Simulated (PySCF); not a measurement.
Isomers of C4H13FSi4.

All values: PBE0/pcSseg-1 (PySCF) at GFN2-xTB geometries, gas phase, one conformer each.

**Question.** Rank by the lowest IAO charge on any atom, highest value first.
A. `[F:1][Si@@H:2]1[SiH2:3][SiH2:4][Si@H:5]1[CH:6]1[CH2:7][CH2:8][CH2:9]1` with Si4–Si5–C6–C7 53°, F1–Si2–Si3–Si4 -100°, Si2–Si3–Si4–Si5 -7°, Si3–Si4–Si5–C6 -105°, Si5–C6–C7–C8 -108°
B. `[F:1][CH2:2][Si:3]1([CH:4]2[CH2:5][CH2:6]2)[SiH2:7][SiH2:8][SiH2:9]1` with F1–C2–Si3–C4 69°, C2–Si3–C4–C5 115°
C. `[CH2:1]=[C:2]([CH3:3])[Si@@:4]1([F:5])[SiH2:6][SiH2:7][Si@@H:8]1[CH3:9]` with C1–C2–Si4–F5 -3°
D. `[CH2:1]=[CH:2]/[C:3](=[CH:4]/[F:5])[SiH2:6][SiH2:7][SiH2:8][SiH3:9]` with C1–C2–C3–C4 -164°, C2–C3–Si6–Si7 -95°, C3–Si6–Si7–Si8 -61°, Si6–Si7–Si8–Si9 -62°
E. `[F:1][Si@@H:2]1[CH2:3][CH2:4][C@H:5]1[CH:6]1[SiH2:7][SiH2:8][SiH2:9]1` with C4–C5–C6–Si7 54°, F1–Si2–C3–C4 -120°, Si2–C3–C4–C5 10°, C3–C4–C5–C6 -136°, C5–C6–Si7–Si8 134°
F. `[CH3:1]/[CH:2]=[CH:3]\[Si@@H:4]1[CH2:5][SiH2:6][SiH2:7][Si@@H:8]1[F:9]` with C2–C3–Si4–C5 178°, C3–Si4–C5–Si6 -80°, Si4–C5–Si6–Si7 -41°, C5–Si6–Si7–Si8 22°, Si6–Si7–Si8–F9 114°

**Answer.** D (-0.318 e), B (-0.394 e), A (-0.548 e), E (-0.611 e), C (-0.680 e), F (-0.798 e).

**Question.** Rank by the highest IAO charge on any atom, highest value first.
A. `[CH2:1]=[C:2]([CH3:3])[Si@@:4]1([F:5])[SiH2:6][SiH2:7][Si@@H:8]1[CH3:9]` with C1–C2–Si4–F5 -3°
B. `[F:1][Si@@H:2]1[SiH2:3][SiH2:4][Si@H:5]1[CH:6]1[CH2:7][CH2:8][CH2:9]1` with Si4–Si5–C6–C7 53°, F1–Si2–Si3–Si4 -100°, Si2–Si3–Si4–Si5 -7°, Si3–Si4–Si5–C6 -105°, Si5–C6–C7–C8 -108°
C. `[F:1][Si@@H:2]1[CH2:3][CH2:4][C@H:5]1[CH:6]1[SiH2:7][SiH2:8][SiH2:9]1` with C4–C5–C6–Si7 54°, F1–Si2–C3–C4 -120°, Si2–C3–C4–C5 10°, C3–C4–C5–C6 -136°, C5–C6–Si7–Si8 134°
D. `[CH2:1]=[CH:2]/[C:3](=[CH:4]/[F:5])[SiH2:6][SiH2:7][SiH2:8][SiH3:9]` with C1–C2–C3–C4 -164°, C2–C3–Si6–Si7 -95°, C3–Si6–Si7–Si8 -61°, Si6–Si7–Si8–Si9 -62°
E. `[CH3:1][C:2]#[C:3][Si@@H:4]([CH2:5][SiH3:6])[Si@@H:7]([F:8])[SiH3:9]` with C3–Si4–C5–Si6 -170°, C3–Si4–Si7–F8 134°
F. `[F:1][CH2:2][Si:3]1([CH:4]2[CH2:5][CH2:6]2)[SiH2:7][SiH2:8][SiH2:9]1` with F1–C2–Si3–C4 69°, C2–Si3–C4–C5 115°

**Answer.** C (+1.170 e), A (+0.815 e), B (+0.677 e), E (+0.660 e), F (+0.497 e), D (+0.449 e).

**Question.** Rank by the highest Hirshfeld charge on any atom, highest value first.
A. `[F:1][CH2:2][Si:3]1([CH:4]2[CH2:5][CH2:6]2)[SiH2:7][SiH2:8][SiH2:9]1` with F1–C2–Si3–C4 69°, C2–Si3–C4–C5 115°
B. `[CH2:1]=[C:2]([CH3:3])[Si@@:4]1([F:5])[SiH2:6][SiH2:7][Si@H:8]1[CH3:9]` with C1–C2–Si4–F5 3°
C. `[CH3:1]/[CH:2]=[CH:3]/[Si@@H:4]1[CH2:5][SiH2:6][SiH2:7][Si@@H:8]1[F:9]` with C2–C3–Si4–C5 -140°, C3–Si4–C5–Si6 -77°, Si4–C5–Si6–Si7 -39°, C5–Si6–Si7–Si8 18°, Si6–Si7–Si8–F9 118°
D. `[CH2:1]=[CH:2]/[C:3](=[CH:4]/[F:5])[SiH2:6][SiH2:7][SiH2:8][SiH3:9]` with C1–C2–C3–C4 -164°, C2–C3–Si6–Si7 -95°, C3–Si6–Si7–Si8 -61°, Si6–Si7–Si8–Si9 -62°
E. `[F:1][Si@@H:2]1[CH2:3][CH2:4][C@H:5]1[CH:6]1[SiH2:7][SiH2:8][SiH2:9]1` with C4–C5–C6–Si7 54°, F1–Si2–C3–C4 -120°, Si2–C3–C4–C5 10°, C3–C4–C5–C6 -136°, C5–C6–Si7–Si8 134°
F. `[CH3:1][C:2]#[C:3][Si@@H:4]([CH2:5][SiH3:6])[Si@H:7]([F:8])[SiH3:9]` with C3–Si4–C5–Si6 -175°, C3–Si4–Si7–F8 175°

**Answer.** E (+0.435 e), F (+0.311 e), B (+0.281 e), C (+0.261 e), D (+0.231 e), A (+0.217 e).

All values together:

| SMILES | μ (D) | HOMO (eV) | LUMO (eV) | lowest IAO charge (e) | highest IAO charge (e) | lowest Hirshfeld charge (e) | highest Hirshfeld charge (e) |
| --- | --- | --- | --- | --- | --- | --- | --- |
| CC#C[Si@@H](C[SiH3])[Si@H](F)[SiH3] | 3.34 | -7.52 | -1.05 | -0.803 (C) | +0.656 (Si) | -0.240 (C) | +0.311 (Si) |
| C/C=C\[Si@@H]1C[SiH2][SiH2][Si@@H]1F | 1.22 | -7.23 | -1.54 | -0.798 (C) | +0.662 (Si) | -0.249 (C) | +0.262 (Si) |
| F[Si@@H]1CC[C@@H]1C1[SiH2][SiH2][SiH2]1 | 1.86 | -7.47 | -0.78 | -0.609 (C) | +1.164 (Si) | -0.193 (F/C) | +0.440 (Si) |
| C=C/C(=C/F)[SiH2][SiH2][SiH2][SiH3] | 1.42 | -6.89 | -0.99 | -0.318 (C) | +0.449 (Si) | -0.114 (C) | +0.231 (Si) |
| C=C(C)[Si@@]1(F)[SiH2][SiH2][Si@H]1C | 2.27 | -7.06 | -1.78 | -0.686 (C) | +0.813 (Si) | -0.211 (F/C) | +0.281 (Si) |
| C/C=C/[Si@@H]1C[SiH2][SiH2][Si@H]1F | 2.39 | -7.18 | -1.49 | -0.802 (C) | +0.670 (Si) | -0.248 (C) | +0.263 (Si) |
| FC[Si]1(C2CC2)[SiH2][SiH2][SiH2]1 | 1.53 | -7.40 | -1.63 | -0.394 (C) | +0.497 (Si) | -0.132 (C) | +0.217 (Si) |
| F[Si@@H]1[SiH2][SiH2][Si@H]1C1CCC1 | 2.49 | -7.32 | -1.94 | -0.548 (F) | +0.677 (Si) | -0.223 (F) | +0.263 (Si) |
| F[Si@@H]1CC[C@H]1C1[SiH2][SiH2][SiH2]1 | 1.72 | -7.54 | -0.99 | -0.611 (C) | +1.170 (Si) | -0.213 (F) | +0.435 (Si) |
| CC#C[Si@@H](C[SiH3])[Si@@H](F)[SiH3] | 3.22 | -7.50 | -1.24 | -0.812 (C) | +0.660 (Si) | -0.247 (C) | +0.311 (Si) |
| C/C=C/[Si@@H]1C[SiH2][SiH2][Si@@H]1F | 1.70 | -7.17 | -1.53 | -0.805 (C) | +0.664 (Si) | -0.251 (C) | +0.261 (Si) |
| C=C(C)[Si@@]1(F)[SiH2][SiH2][Si@@H]1C | 1.35 | -7.06 | -1.81 | -0.680 (C) | +0.815 (Si) | -0.209 (F) | +0.281 (Si) |

Conformers: `[CH3:1][C:2]#[C:3][Si@@H:4]([CH2:5][SiH3:6])[Si@H:7]([F:8])[SiH3:9]` with C3–Si4–C5–Si6 -175°, C3–Si4–Si7–F8 175°; `[CH3:1]/[CH:2]=[CH:3]\[Si@@H:4]1[CH2:5][SiH2:6][SiH2:7][Si@@H:8]1[F:9]` with C2–C3–Si4–C5 178°, C3–Si4–C5–Si6 -80°, Si4–C5–Si6–Si7 -41°, C5–Si6–Si7–Si8 22°, Si6–Si7–Si8–F9 114°; `[F:1][Si@@H:2]1[CH2:3][CH2:4][C@@H:5]1[CH:6]1[SiH2:7][SiH2:8][SiH2:9]1` with C4–C5–C6–Si7 -54°; `[CH2:1]=[CH:2]/[C:3](=[CH:4]/[F:5])[SiH2:6][SiH2:7][SiH2:8][SiH3:9]` with C1–C2–C3–C4 -164°, C2–C3–Si6–Si7 -95°, C3–Si6–Si7–Si8 -61°, Si6–Si7–Si8–Si9 -62°; `[CH2:1]=[C:2]([CH3:3])[Si@@:4]1([F:5])[SiH2:6][SiH2:7][Si@H:8]1[CH3:9]` with C1–C2–Si4–F5 3°; `[CH3:1]/[CH:2]=[CH:3]/[Si@@H:4]1[CH2:5][SiH2:6][SiH2:7][Si@H:8]1[F:9]` with C2–C3–Si4–C5 -131°, C3–Si4–C5–Si6 -75°, Si4–C5–Si6–Si7 -37°, C5–Si6–Si7–Si8 15°, Si6–Si7–Si8–F9 -108°; `[F:1][CH2:2][Si:3]1([CH:4]2[CH2:5][CH2:6]2)[SiH2:7][SiH2:8][SiH2:9]1` with F1–C2–Si3–C4 69°, C2–Si3–C4–C5 115°; `[F:1][Si@@H:2]1[SiH2:3][SiH2:4][Si@H:5]1[CH:6]1[CH2:7][CH2:8][CH2:9]1` with Si4–Si5–C6–C7 53°, F1–Si2–Si3–Si4 -100°, Si2–Si3–Si4–Si5 -7°, Si3–Si4–Si5–C6 -105°, Si5–C6–C7–C8 -108°; `[F:1][Si@@H:2]1[CH2:3][CH2:4][C@H:5]1[CH:6]1[SiH2:7][SiH2:8][SiH2:9]1` with C4–C5–C6–Si7 54°, F1–Si2–C3–C4 -120°, Si2–C3–C4–C5 10°, C3–C4–C5–C6 -136°, C5–C6–Si7–Si8 134°; `[CH3:1][C:2]#[C:3][Si@@H:4]([CH2:5][SiH3:6])[Si@@H:7]([F:8])[SiH3:9]` with C3–Si4–C5–Si6 -170°, C3–Si4–Si7–F8 134°; `[CH3:1]/[CH:2]=[CH:3]/[Si@@H:4]1[CH2:5][SiH2:6][SiH2:7][Si@@H:8]1[F:9]` with C2–C3–Si4–C5 -140°, C3–Si4–C5–Si6 -77°, Si4–C5–Si6–Si7 -39°, C5–Si6–Si7–Si8 18°, Si6–Si7–Si8–F9 118°; `[CH2:1]=[C:2]([CH3:3])[Si@@:4]1([F:5])[SiH2:6][SiH2:7][Si@@H:8]1[CH3:9]` with C1–C2–Si4–F5 -3°.

Cost: 12 timed runs behind this (PBE0/pcSseg-1 NMR shielding; inputs of 22 atoms) needed 78 s to 2.4 min of wall time each (median 1.9 min), on one thread of Arm Neoverse N1 or Arm Neoverse V2. The hosts were shared with other jobs, which can slow a run.
